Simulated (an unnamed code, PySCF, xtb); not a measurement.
Reaction R1 + R2 → P1, each structure at its B3LYP-D3(BJ)/def2-TZVP stationary point, reached from a drawn start (curvature not checked).
R1: H2O (SMILES O), charge 0, multiplicity 1.
P1, Ge2H8O2 (SMILES O.[GeH3][O][GeH3]) (charge 0, multiplicity 1):
```
atom    x (Å)    y (Å)    z (Å)
----  -------  -------  -------
O     -0.0905   0.3161  -0.1077
Ge    -1.5478   0.0272   0.9018
H     -1.2408  -1.1040   1.8989
H     -2.6508  -0.3576  -0.0893
H     -1.8750   1.3335   1.6503
Ge     1.5283   0.8534   0.4548
H      1.3646   2.2244   1.1378
H      2.3824   0.9426  -0.8138
H      2.0743  -0.1846   1.4515
O      0.1251  -1.7153  -2.0743
H      0.0363  -0.9611  -1.4665
H     -0.1058  -1.3747  -2.9434
```
R2: Ge2H6O (SMILES [GeH3][O][GeH3]), charge 0, multiplicity 1.

```json
[
 {"level": "GFN1-xTB", "reaction energy (kcal/mol)": "-6.23", "minus MP2/CBS(aug-cc-pVTZ, aug-cc-pVQZ) + ΔCCSD(T)/aug-cc-pVTZ": "-0.48"},
 {"level": "HF/aug-cc-pVDZ", "reaction energy (kcal/mol)": "-3.31", "minus MP2/CBS(aug-cc-pVTZ, aug-cc-pVQZ) + ΔCCSD(T)/aug-cc-pVTZ": "2.44"},
 {"level": "B3LYP/def2-TZVPPD", "reaction energy (kcal/mol)": "-4.53", "minus MP2/CBS(aug-cc-pVTZ, aug-cc-pVQZ) + ΔCCSD(T)/aug-cc-pVTZ": "1.23"},
 {"level": "B3LYP-D3(BJ)/def2-TZVPPD", "reaction energy (kcal/mol)": "-6.45", "minus MP2/CBS(aug-cc-pVTZ, aug-cc-pVQZ) + ΔCCSD(T)/aug-cc-pVTZ": "-0.70"},
 {"level": "B3LYP-D4/def2-TZVPPD", "reaction energy (kcal/mol)": "-6.24", "minus MP2/CBS(aug-cc-pVTZ, aug-cc-pVQZ) + ΔCCSD(T)/aug-cc-pVTZ": "-0.48"},
 {"level": "PBE0-D4/def2-TZVPPD", "reaction energy (kcal/mol)": "-6.04", "minus MP2/CBS(aug-cc-pVTZ, aug-cc-pVQZ) + ΔCCSD(T)/aug-cc-pVTZ": "-0.29"},
 {"level": "CAM-B3LYP/def2-TZVPPD", "reaction energy (kcal/mol)": "-5.45", "minus MP2/CBS(aug-cc-pVTZ, aug-cc-pVQZ) + ΔCCSD(T)/aug-cc-pVTZ": "0.30"},
 {"level": "CAM-B3LYP-D4/def2-TZVPPD", "reaction energy (kcal/mol)": "-6.53", "minus MP2/CBS(aug-cc-pVTZ, aug-cc-pVQZ) + ΔCCSD(T)/aug-cc-pVTZ": "-0.78"},
 {"level": "wB97X-V/def2-TZVPPD", "reaction energy (kcal/mol)": "-5.78", "minus MP2/CBS(aug-cc-pVTZ, aug-cc-pVQZ) + ΔCCSD(T)/aug-cc-pVTZ": "-0.03"},
 {"level": "B2PLYP/def2-TZVPPD", "reaction energy (kcal/mol)": "-5.16", "minus MP2/CBS(aug-cc-pVTZ, aug-cc-pVQZ) + ΔCCSD(T)/aug-cc-pVTZ": "0.59"},
 {"level": "MP2/aug-cc-pVQZ", "reaction energy (kcal/mol)": "-5.87", "minus MP2/CBS(aug-cc-pVTZ, aug-cc-pVQZ) + ΔCCSD(T)/aug-cc-pVTZ": "-0.12"},
 {"level": "SCS-MP2/aug-cc-pVTZ", "reaction energy (kcal/mol)": "-5.37", "minus MP2/CBS(aug-cc-pVTZ, aug-cc-pVQZ) + ΔCCSD(T)/aug-cc-pVTZ": "0.38"},
 {"level": "CCSD(T)/aug-cc-pVDZ", "reaction energy (kcal/mol)": "-6.87", "minus MP2/CBS(aug-cc-pVTZ, aug-cc-pVQZ) + ΔCCSD(T)/aug-cc-pVTZ": "-1.12"},
 {"level": "MP2/CBS(aug-cc-pVTZ, aug-cc-pVQZ) + ΔCCSD(T)/aug-cc-pVTZ", "reaction energy (kcal/mol)": "-5.75", "minus MP2/CBS(aug-cc-pVTZ, aug-cc-pVQZ) + ΔCCSD(T)/aug-cc-pVTZ": "0.00"}
]
```

 The comparison column counts from a level with limits of its own.

P less R. No zero-point or thermal terms; no spin–orbit coupling. One arrangement of each flexible species, with no search for the lowest. No counterpoise correction.

Correlated levels freeze the cores. In cc and def2 sets filled d and f shells under p-block atoms count as core. CBS: X⁻³ extrapolation of the correlation energy, Hartree–Fock from the larger set.

Codes used: unnamed code; PySCF for the D3/D4 terms; xtb for the GFN methods. No computed number here is a measurement.
